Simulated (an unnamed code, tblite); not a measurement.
Isomers of BC4 (doublet), found by a short tight-binding search and relaxed with r2SCAN-D4/def2-SVP in the unnamed code.

The xTB rows come from tblite.

Run but left out: HF/def2-TZVPP, MP2/def2-TZVPP, CCSD/def2-TZVPP, CCSD(T)/def2-TZVPP (flagged by the program: large difference); LC-ωPBE/def2-TZVP (A: ⟨S²⟩ 1.18, where a pure state has 0.75).

A: At r2SCAN-D4/def2-TZVP, PBE0-D4/def2-TZVP, BHLYP-D4/def2-TZVP the charge 0 doublet is spin-contaminated (final ⟨S²⟩ up to 0.89, 0.75 for a pure state). B: At PBE0-D4/def2-TZVP, BHLYP-D4/def2-TZVP the charge 0 doublet is spin-contaminated (final ⟨S²⟩ up to 0.88, 0.75 for a pure state). C: At BHLYP-D4/def2-TZVP the charge 0 doublet is spin-contaminated (final ⟨S²⟩ up to 0.83, 0.75 for a pure state).

Other spin states were run for one of them alone.

A:

```xyz
5

B     1.8335    1.7975    0.6618
C    -1.7998   -1.7646   -0.6499
C     0.8793    0.8622    0.3175
C    -0.9066   -0.8888   -0.3272
C    -0.0064   -0.0062   -0.0022
```

B:

```csv
atom,x (Å),y (Å),z (Å)
B1,-0.0812,0.0185,-0.0033
C2,0.7189,2.5183,0.4796
C3,0.1833,1.3933,0.2489
C4,-0.4172,-1.3402,-0.2585
C5,-0.4039,-2.5900,-0.4668
```

C:

Cartesian coordinates in Å:
```
B -0.062 0.805 0.762
C 1.243 0.747 -0.066
C -1.120 -0.011 -0.096
C -0.589 -1.226 -0.250
C 0.528 -0.315 -0.351
```

Question: Estimate which lies lowest at each level, and how far above it the others are (kJ/mol).

Answer: 
```csv
level,A,B,C
GFN1-xTB,0.0,18.4,194.3
GFN2-xTB,0.0,33.9,222.6
PBE-D4/def2-TZVP,0.0,32.7,123.7
r2SCAN-D4/def2-TZVP,0.0,47.6,133.8
PBE0-D4/def2-TZVP,0.0,52.4,118.4
BHLYP-D4/def2-TZVP,0.0,21.3,160.8
```
Point groups (tolerance 0.1 Å): A C∞v, B not assigned, C not assigned. Lower isomers may exist.

Wall-clock times with 5 atoms in the input: PBE-D4/def2-TZVP single point in the unnamed code (3 runs), 1.6 to 1.9 s each on 4 threads; PBE0-D4/def2-TZVP single point in the unnamed code (3 runs), 2 to 4.6 s each on 4 threads; r2SCAN-D4/def2-TZVP single point in the unnamed code (3 runs), 2.1 to 4.7 s each on 4 threads; BHLYP-D4/def2-TZVP single point in the unnamed code (3 runs), 4 to 4.3 s each on 4 threads. They ran on Intel Xeon Platinum 8259CL. The hosts were shared, and the unnamed code was a development build.
